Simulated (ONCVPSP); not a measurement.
**Hardness and transferability of assorted potentials**

Generated with ld1.x 7.5 (TM, RRKJ, ultrasoft, PAW), atompaw 4.2 or ONCVPSP 4.0.1. The cutoff is in Ry: for ld1.x and atompaw files where the sum of valence levels is converged to 10 mRy in a Bessel basis, for ONCV files where the hardest occupied wave has 1 mHa per electron of residual kinetic energy. The error is the largest all-electron minus pseudo excitation energy over each file’s own four to seven test configurations (ionisations up to +4, promotions, holes and added fractions of an electron), all of which were solved. The labels leave out finer settings (local radius, basis sizes, second energies), which also bear on the numbers. Spin-polarised tests are not counted. The rows are a selection from randomly drawn settings: files with unsolved tests, undetermined cutoffs or missed reference levels are left out.

A true bound ghost makes a file unfit for plane-wave use even where its test errors are small: the radial tests pick states by their node count and pass the ghost by.

```csv
element,potential,cutoff (Ry),largest error (meV),bound ghosts
B,"ONCV, LDA (Perdew-Wang 92), scalar-relativistic, rc 1.25/1.85 (sp), local smoothed, core correction yes, reference 2s2 2p1, qcut 5.5/4.5, projectors 2/3",33,+72,p
Rh,"ONCV, PBE, fully relativistic, rc 2.80/2.55/1.25 (spd), local smoothed, core correction yes, reference 4d7 5s2, qcut 2.2/3.5/7.3, projectors 2/2/2",57,-116,s
Pd,"ONCV, Wu-Cohen, scalar-relativistic, rc 1.30/1.55/1.40 (spd), local smoothed, core correction yes, reference 4s2 4p6 4d9, qcut 8.1/8.7/6.9, projectors 2/1/1",78,+39,none
I,"ONCV, PBEsol, fully relativistic, rc 1.10/1.25/1.20 (spd), local smoothed, core correction no, reference 4s2 4p6 4d10 5s1.5 5p5.5, qcut 12/13/14, projectors 2/2/2",120,+1.5,none
Gd,"ONCV, PBEsol, scalar-relativistic, rc 2.98/3.04/4.02/1.28 (spdf), local smoothed, core correction yes, reference 4f7 5s2 5p6 5d1 6s1, qcut 4.4/4.7/5.5/14.2, projectors 2/2/3/2",175,+20,none
No,"ONCV, Wu-Cohen, scalar-relativistic, rc 1.90/1.55/1.20/1.15 (spdf), local smoothed, core correction no, reference 5d10 5f14 6s2 6p6 7s1, qcut 5.5/5/10.3/13.6, projectors 3/1/2/2",150,-272,"s, p"
```

(1) Fill in the row for O: ONCV, LDA (Perdew-Zunger), scalar-relativistic, rc 0.75/1.50 (sp), local smoothed, core correction no, reference 2s2 2p4, qcut 7.1/10.3, projectors 2/2.

(2) Fill in the row for Cr: ONCV, PBE, non-relativistic, rc 1.45/1.25/1.90 (spd), local smoothed, core correction no, reference 3s2 3p6 3d4.5, qcut 10.3/9.8/8.1, projectors 2/2/2.

## Answers

(1) cutoff 272 Ry, largest error +716 meV, bound ghosts: none.

(2) cutoff 61 Ry, largest error +974 meV, bound ghosts: none.

Timing: 8 timed runs behind this took 2 to 8.5 s of wall time each (median 4 s), on one thread (processor not recorded).
